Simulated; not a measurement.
Basis-set series for `F[SiH2][CH2][GeH3]`. The species carries charge 0 and has multiplicity 1. All single points use the PBE0-D4/def2-TZVP geometry. It is one conformer, not always the lowest.

| functional | basis | functions | energy (Eh) | HOMO (eV) | LUMO (eV) |
| --- | --- | --- | --- | --- | --- |
| PBE0-D4 | def2-SVP | 113 | -2507.71966 | -8.88 | 0.51 |
| PBE0-D4 | def2-TZVPP | 250 | -2508.26114 | -8.91 | 0.06 |
| ωB97M-V | def2-SVP | 113 | -2508.04226 | -11.05 | 2.40 |
| ωB97M-V | def2-TZVPP | 250 | -2508.58975 | -11.10 | 1.78 |

(1) Give the rows for def2-QZVPP. (Best estimate.)

Results:

(1) The program gave:
```csv
functional,basis,functions,energy (Eh),HOMO (eV),LUMO (eV)
PBE0-D4,def2-QZVPP,483,-2508.32453,-8.91,-0.11
ωB97M-V,def2-QZVPP,483,-2508.65095,-11.10,1.37
```

Positive LUMOs are unbound and depend on the basis. Scalar relativity is left out up to krypton.

Wall times of runs on this molecule (11 atoms): PBE0-D4/def2-SVP single point, 1.3 s; B97M-V/def2-TZVPP single point, 7 s; wB97M-V/def2-TZVPP single point, 10 s; PBE0-D4/def2-TZVP vibrational analysis, 2.2 min. They ran on 4 threads (processor not recorded). The program was a development build.
